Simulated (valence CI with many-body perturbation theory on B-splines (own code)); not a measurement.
Which ion has this spectrum?

A relativistic CI+MBPT calculation for an atom or ion with 72 electrons gives these levels (cm⁻¹):

| J | Parity | E | g |
| --- | --- | --- | --- |
| 0 | even | 0 |  |
| 1 | even | 264458 | 1.50 |
| 4 | even | 297571 | 1.06 |
| 2 | even | 304625 | 1.18 |
| 3 | even | 312072 | 1.10 |
| 2 | even | 550596 | 1.34 |
| 0 | even | 551938 |  |
| 4 | even | 561625 | 1.14 |
| 3 | even | 564253 | 1.20 |
| 5 | even | 576027 | 1.09 |
| 6 | even | 585967 | 1.07 |
| 1 | even | 586776 | 1.04 |
| 3 | even | 593720 | 1.05 |
| 4 | even | 598532 | 1.04 |

The energies are calculated, and their last digits are not significant.

Question: Which is it?
A. Ds38+
B. Rg39+
C. Nh41+
D. Bh35+

Answer: A. Ds38+, ground level (5d3/2^4) J=0.

Run time: the calculation behind this took 2.6 min of wall time on one thread of AMD EPYC 7B13 (Zen 3). The host was shared with other jobs.
